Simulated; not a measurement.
Species: CsF, charge 0, singlet. CsF (SMILES [F][Cs]).
B3LYP-D3(BJ)/def2-TZVP minimum from the program:
```xyz
2

Cs     0.0000     0.0000    -0.3380
F      0.0000     0.0000     2.0659
```
Charge 0, spin multiplicity 1.

Wanted: atomisation energy (electronic, to ground-state atoms), in kcal/mol. Open shells are spin-unrestricted; no spin-orbit coupling. Cores are frozen in correlated methods (noble-gas shells, and filled d and f shells in the p block). Past Kr the def2 sets carry scalar-relativistic core potentials. CBS(X,Y): correlation extrapolated as X^-3, Hartree-Fock from the larger set. A bracket is a step between two methods taken in the basis named. For partners of very few electrons the exact lower level stands in for a higher one.

CCSD(T)/CBS(def2-TZVPP,def2-QZVPP) + [CCSDT(Q) - CCSD(T)]/def2-QZVPP + [CCSDTQ - CCSDT(Q)]/def2-TZVPP gives 122.1 kcal/mol. The frozen core here includes the 5s and 5p shells of Cs, which leaves the Cs atom one correlated electron. Correlation of these shells matters for bonds of heavy alkali metals and is missing from this value, so small differences from it don't show which functional is more accurate.

### Question
How far off this value is PBE/def2-TZVPD, in which direction, and how far these levels: r2SCAN/def2-TZVPD, PBE0/def2-TZVPD, B2PLYP/def2-TZVPD, CCSD(T)/CBS(def2-TZVPP,def2-QZVPP)?

### Answer
PBE gives 123.7 kcal/mol, 1.6 kcal/mol above it. Differences of the others: r2SCAN/def2-TZVPD -1.6; PBE0/def2-TZVPD -5.9; B2PLYP/def2-TZVPD -2.9; CCSD(T)/CBS(def2-TZVPP,def2-QZVPP) 0.0 kcal/mol.
